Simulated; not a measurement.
Consider the redistribution: `[F][Ga]([F])[O][SiH3]` + `C[O][Ga]([Cl])[Cl]` → `[SiH3][O][Ga]([Cl])[Cl]` + `C[O][Ga]([F])[F]`.

Computed with an electronic-structure code on PBE0-D4/def2-TZVP structures; ΔE is electronic, products minus reactants. CCSD(T)/CBS adds triple-zeta CCSD(T) − MP2 to the extrapolated MP2 energy (def2 sets, frozen cores). DFT in def2-TZVPP. For Ga outer-core shells are correlated without core-valence functions, which leaves a few kJ/mol of doubt a bond. Scalar relativity is left out up to krypton. Each species was taken in one conformer, which may not be the lowest.

| level | ΔE (eV) |
| --- | --- |
| RPA@PBE/def2-TZVPP | 0.01 |
| MP2/def2-QZVPP | 0.02 |

Q: What does CCSD(T)/CBS give? (Estimate.)

A: The calculation gave: +0.01 eV. The listed levels differ from it by 0.00, 0.01 eV.

Largest T1 diagnostic among the species: 0.014.

Leaving LDA and LC-ωPBE aside and taking each functional with its dispersion term where it has one, the values, not all of them listed here, spread over 0.01 eV, from BHLYP-D4 to PBE-QIDH.

CCSD(T)/CBS has its own doubt, a few kJ/mol and more with outer-core shells, so smaller differences from it don't rank the levels.

Wall times of runs on species here (8 atoms): LC-wPBE/def2-TZVPP single point (4 runs), 2.1 to 6.5 s each; CCSD(T)/def2-TZVPP single point (4 runs), 1.9 to 3.6 min each. They ran on 4 threads of various Arm Neoverse and Intel Xeon processors (where recorded). Some hosts were shared, and the program was a development build.
